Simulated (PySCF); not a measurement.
Al2(mu-OMe)2(Cl)4 (C2H6Al2Cl4O2), SMILES C[O][Al]([Cl])[Cl].C[O][Al]([Cl])[Cl] (of the two monomers; the molecule is their bridged dimer), neutral, multiplicity 1.

Geometry: PBE-D3(BJ)/def2-SVP. The isomer is the one that the SMILES or the coordinates give; other isomers of the formula were not compared. The values are those of a single conformer.

Level of theory: M06-2X/def2-SVP in PySCF.

Symmetry labels are those of the subgroup C2h that the program uses (full group C2h).

Q: List the valence orbital energies around the gap with their symmetry. (An estimate is asked for; the answer gives what the named calculation found.)

A: 
```csv
orbital,symmetry,energy (eV)
HOMO−7,Ag,-10.90
HOMO−6,Bu,-10.89
HOMO−5,Bg,-10.74
HOMO−4,Au,-10.74
HOMO−3,Au,-10.50
HOMO−2,Ag,-10.47
HOMO−1,Bg,-10.25
HOMO,Bu,-10.24
LUMO,Ag,0.47
LUMO+1,Bu,1.02
LUMO+2,Au,1.71
LUMO+3,Bg,2.34
```
